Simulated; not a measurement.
Values are calculated unless marked as measured or tabulated.
Ionisation of the rutherfordium ion Rf3+, [Rn] 5f14 7s1, to [Rn] 5f14 as the strength of local exchange is varied. Code: a radial shooting solver on a logarithmic mesh with Libxc functionals. Model: scalar-relativistic Kohn-Sham, Slater X-alpha exchange (alpha = 2/3 is LDA exchange), no correlation, spin-polarised, spherical densities, finite nucleus; open shells are filled with parallel spins first (spin-orbit coupling, left out, can overturn this in heavy ions); Fermi nuclear charge, rms radius 5.95 fm (estimated from 0.836 A^(1/3) + 0.57 fm).

| alpha | E(Rf3+) (hartree) | exchange (hartree) | IE (eV) | -e of the level emptied (eV) | <r> of it (bohr) |
|---|---|---|---|---|---|
| 0.667 | -38430.1315 | -562.7476 | 31.603 | 27.926 (7s) | 2.713 |
| 0.672 | -38434.3951 | -567.0315 | 31.653 | 27.978 (7s) | 2.711 |
| 0.765 | -38513.7876 | -646.8896 | 32.576 | 28.960 (7s) | 2.673 |
| 0.824 | -38564.2433 | -697.7262 | 33.167 | 29.592 (7s) | 2.649 |
| 0.849 | -38585.6435 | -719.3078 | 33.420 | 29.861 (7s) | 2.639 |
| 0.897 | -38626.7663 | -760.8125 | 33.906 | 30.382 (7s) | 2.620 |

NIST Atomic Spectra Database: 31.87 eV (theoretical). The Delta-SCF value meets it near alpha = 0.69.

Run times: 12 timed runs behind this took 0.35 to 0.4 s of wall time each (median 0.37 s), on one thread (processor not recorded).
